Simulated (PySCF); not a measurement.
NICS in isomers of C5H8N2.

Definitions: NICS(0) = −σiso at the ring centroid; NICS(1) = −σiso and NICS(1)zz = −σzz at ±1 Å along the ring normal z. Level: GIAO PBE0/pcSseg-1 (PySCF, non-relativistic, gas phase) on the GFN2-xTB geometries, one conformer each. Atom numbers follow the mapped SMILES.

**Question.** Order these rings by mean NICS(1)zz, lowest (most negative) first (ppm).
A. ring N3–C4–C5–C6–N7 in `[CH3:1][CH2:2][n:3]1[cH:4][cH:5][cH:6][n:7]1`
B. ring C3–C4–N5–N6–C7 in `[CH2:1]=[CH:2][C@@H:3]1[CH:4]=[N:5][NH:6][CH2:7]1`
C. ring C2–C3–N4–C6–N7 in `[CH3:1][c:2]1[cH:3][n:4]([CH3:5])[cH:6][n:7]1`
D. ring N3–C4–C5–N6–C7 in `[CH3:1][CH2:2][n:3]1[cH:4][cH:5][n:6][cH:7]1`
E. ring C3–C4–N5–C6–C7 in `[H]/[N:1]=[CH:2]\[C@H:3]1[CH:4]=[N:5][CH2:6][CH2:7]1`

**Answer.** A (-31.7), D (-30.4), C (-28.5), E (-6.4), B (-4.5).

| SMILES | ring | NICS(0) | NICS(1) | NICS(1)zz | HOMA | rms pucker (Å) | ring atoms with four or more neighbours |
| --- | --- | --- | --- | --- | --- | --- | --- |
| CCn1cccn1 | 5-membered ring with 2 N; formal bonds all aromatic | -13.8 | -12.1 | -31.7 | 0.97 | 0.00 | 0 |
| CCn1ccnc1 | 5-membered ring with 2 N; formal bonds all aromatic | -13.0 | -11.1 | -30.4 | 0.92 | 0.00 | 0 |
| Cc1cn(C)cn1 | 5-membered ring with 2 N; formal bonds all aromatic | -12.4 | -10.7 | -28.5 | 0.92 | 0.00 | 0 |
| [H]/N=C\[C@H]1C=NCC1 | 5-membered ring with N; formal bonds 1 double, 4 single | -2.3 | -3.8 | -6.4 | – | 0.02 | 3 |
| C=C[C@@H]1C=NNC1 | 5-membered ring with 2 N; formal bonds 1 double, 4 single | -3.1 | -2.8 | -4.5 | – | 0.05 | 2 |

NICS(0) gives another order. The isotropic NICS(1) gives the same order. HOMA uses Krygowski's 1993 parameters; it is left out where a ring has a four-coordinate atom, a triple bond, no multiple bond or a kind of bond without parameters. NICS(1) and NICS(1)zz are means over the two faces.

Timing: 5 timed runs behind this (PBE0/pcSseg-1 NMR shielding; inputs of 15 atoms) took 17 to 67 s of wall time each (median 17 s), on one thread of Arm Neoverse V1 or Arm Neoverse V2 (where recorded). Some hosts were shared, so the times are rough.
